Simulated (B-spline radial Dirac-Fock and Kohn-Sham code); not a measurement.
**Compton profile of Pu⁴⁺**

System: plutonium as Pu⁴⁺, configuration [Rn] 5f4.

Calculated with an atomic code on a B-spline grid, using the impulse approximation on configuration-average Dirac-Fock orbitals. pz is in atomic units of momentum; subshell profiles are per electron, for a selection of subshells; open shells are spread over both j values by their weights.

```tsv
pz	J total	J 4f5/2	J 5f5/2	J 6p3/2
0	9.362	0.0453	0.160	0.393
0.2	9.298	0.0453	0.160	0.393
0.3	9.212	0.0453	0.160	0.390
0.4	9.086	0.0453	0.160	0.384
0.5	8.916	0.0453	0.160	0.372
0.6	8.704	0.0453	0.160	0.354
0.8	8.172	0.0453	0.160	0.300
1	7.567	0.0453	0.159	0.229
1.2	6.975	0.0453	0.156	0.159
1.4	6.460	0.0453	0.152	0.101
1.6	6.037	0.0453	0.146	0.0614
1.8	5.693	0.0453	0.137	0.0382
2	5.399	0.0453	0.127	0.0270
2.5	4.736	0.0452	0.0983	0.0221
3	4.088	0.0452	0.0705	0.0204
4	3.030	0.0447	0.0310	0.00892
5	2.434	0.0434	0.0119	0.00296
7	1.811	0.0373	0.00225	0.00207
10	1.122	0.0235	0.00171	0.000580
15	0.5561	0.00760	0.000814	0.000220
20	0.3194	0.00214	0.000252	0.000107
30	0.1294	0.000185	2.27e-05	1.59e-05
40	0.06258	2.12e-05	2.60e-06	1.41e-05
60	0.02067	< 1e-6	< 1e-6	4.65e-06
100	0.004956	< 1e-6	< 1e-6	< 1e-6
```

J(0) = 9.362. The 6p3/2 subshell gives the largest part, 17 %.

Mean momentum ⟨p⟩ by subshell (a.u.): 1s1/2 116, 2s1/2 41.2, 2p1/2 53.4, 2p3/2 42.4, 3s1/2 20.4, 3p1/2 24.2, 3p3/2 20.9, 3d3/2 25.1, 3d5/2 24.2, 4s1/2 10.9, 4p1/2 12.3, 4p3/2 10.9, 4d3/2 12.3, 4d5/2 11.9, 4f5/2 13.0, 4f7/2 12.8, 5s1/2 5.48, 5p1/2 5.90, 5p3/2 5.27, 5d3/2 5.37, 5d5/2 5.18, 5f5/2 4.19, 5f7/2 4.11, 6s1/2 2.40, 6p1/2 2.47, 6p3/2 2.16.
